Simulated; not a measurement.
Bi IV, configuration [Hg] (the NIST ground configuration).

All-electron calculation, scalar-relativistic Kohn-Sham, OLYP, spin-polarised, spherical densities, point nucleus. Program: a radial shooting solver on a logarithmic mesh with Libxc functionals.

Energy parts (eV):
total: -586037.84
kinetic: 664989.91
electron-nucleus: -1462877.31
Hartree: 222774.15
exchange-correlation: -10924.59

Orbitals (lengths in bohr, moments of r in powers of bohr; <r^-3> diverges for s and p1/2):
orbital	occ.	eigenvalue (eV)	<r^-3>	<1/r>	<r>	<r^4>
1s	2	-90708.69	-	103.4	0.01578	3.324e-07
2s	2	-16329.07	-	24.28	0.06646	0.00004771
2p	6	-13970.59	31040	21.22	0.06054	0.00003997
3s	2	-3964.615	-	8.996	0.1715	0.001708
3p	6	-3290.968	7237	8.111	0.1737	0.001918
3d	10	-2616.067	872.4	7.606	0.1574	0.001471
4s	2	-932.0760	-	3.882	0.3769	0.03694
4p	6	-711.3277	1794	3.482	0.4024	0.04978
4d	10	-459.5308	192.0	3.134	0.4221	0.06624
5s	2	-186.3124	-	1.647	0.8301	0.8523
4f	14	-181.9864	39.54	2.750	0.4401	0.1030
5p	6	-124.2704	344.5	1.412	0.9464	1.500
5d	10	-55.1168	24.93	1.078	1.213	4.659
6s	2	-39.7639	-	0.6394	2.013	30.21
6p	0	-27.4159	42.39	0.5018	2.523	75.35

The highest occupied level is 6s at -39.764 eV. For comparison, the ionisation energy in NIST's Atomic Spectra Database is 45.4 eV (measured). In exact Kohn-Sham theory the highest level is minus the ionisation energy, but local and semilocal functionals leave it too shallow, through self-interaction and a potential that decays too fast; potentials with the right tail come closer. Summed over all electrons, <r^2> = 40.90 bohr^2, which gives a Langevin (diamagnetic) susceptibility term of -32.4 x 10^-6 cm^3/mol.

Beside tabulated values, note that scalar-relativistic runs lack spin-orbit coupling.

Time and hardware: the calculation behind this took 0.38 s of wall time on one thread (processor not recorded).
